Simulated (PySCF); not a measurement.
C3H5, SMILES [CH2]C=C (connectivity only; charge and spin as stated), charge +1, multiplicity 1. Heavy atoms are numbered as in [CH2:1][CH:2]=[CH2:3]. Hydrogens are named by the atom that carries them.

Coordinates come from a PBE0-D3(BJ)/def2-TZVP optimisation. The multiplicity is an assumed one; other spin states were not compared. The isomer is the one that the SMILES or the coordinates give; other isomers of the formula were not compared.

Computed with PBE0/def2-TZVPD (PySCF).

Mulliken values depend strongly on the basis, most of all with diffuse functions as here. ESP charges are fitted to the potential on shells at 1.4 to 2.0 van der Waals radii. C1 and C3 are equivalent. The two hydrogens on C1 are not; the one listed is cis to the hydrogen on C2. Atomic charges (e):

| atom | meta-Löwdin | IAO | ESP fit | Mulliken |
|---|---|---|---|---|
| C1 (CH2) | 0.06 | ? | 0.04 | -0.34 |
| C2 (CH) | -0.09 | ? | -0.06 | 0.39 |
| H on C1 | 0.20 | ? | 0.21 | 0.24 |
| H on C2 | 0.18 | ? | 0.18 | 0.28 |

What belongs in the gaps? (Estimate from the structure and the level; the computed values follow.)


- C1 (CH2), IAO: 0.00
- C2 (CH), IAO: -0.14
- H on C1, IAO: 0.24
- H on C2, IAO: 0.22
